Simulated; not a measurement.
Species: CH3BCl2, charge 0, singlet. CH3BCl2 (dichloro(methyl)borane, SMILES CB(Cl)Cl).
B3LYP-D3(BJ)/def2-TZVP minimum from the program:
```
C
H 1 1.0901
H 1 1.0901 2 109.93
H 1 1.0973 2 106.81 3 115.52
B 1 1.5535 2 112.53 4 118.20
Cl 5 1.7593 1 121.14 2 153.42
Cl 5 1.7593 1 121.14 2 -28.55
```
Charge 0, spin multiplicity 1.

Total energies in cc-pV(D+d)Z, 24 correlated electrons, 12 frozen orbitals. UHF or UKS for unpaired electrons; spin-orbit terms are left out. Cores are frozen in correlated methods. No relativity.

```
method    program  energy (Eh)  minus CCSDT(Q) (mEh)
--------  -------  -----------  --------------------
HF        unnamed   -983.41390                565.10
MP2       unnamed   -983.91565                 63.34
CCSD      unnamed   -983.96157                 17.43
CCSD(T)   unnamed   -983.97690                  2.10
CCSDT(Q)  unnamed   -983.97900                  0.00
```

Rough core times of the program's runs on a shared machine: CCSD(T) under 20 s, CCSDT(Q) 20 min.
